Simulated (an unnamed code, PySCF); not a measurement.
This triplet lies 0.59 eV below the relaxed singlet at the level B3LYP/cc-pVTZ // B3LYP-D3(BJ)/def2-TZVP (unnamed code); other levels give the other order.

B3LYP has the VWN-RPA correlation part, as in Gaussian. 

Z-matrix (Å, degrees):
```
C
C 1 1.3842
H 2 1.0804 1 121.50
H 2 1.0820 3 117.88 1 -178.79
C 1 1.3842 2 121.77 3 -178.17
H 5 1.0804 1 121.50 2 -178.17
H 5 1.0820 6 117.88 1 -178.79
C 1 1.5015 2 119.11 3 1.83
C 8 1.3842 1 119.11 2 -131.79
H 9 1.0804 8 121.50 1 1.83
H 9 1.0820 10 117.88 8 -178.79
C 8 1.3842 9 121.77 10 -178.17
H 12 1.0804 8 121.50 9 -178.17
H 12 1.0820 13 117.88 8 -178.79
```
Charge 0, spin multiplicity 3.

Question: Give the dipole moment, total energy and highest occupied spin orbital at the level PySCF 2.14.0 with B3LYP-D3(BJ)/def2-TZVP.

Answer: 
* **dipole moment**: 0.00 D
* **total energy**: -233.4382 Ha
* **highest occupied spin orbital**: -5.52 eV
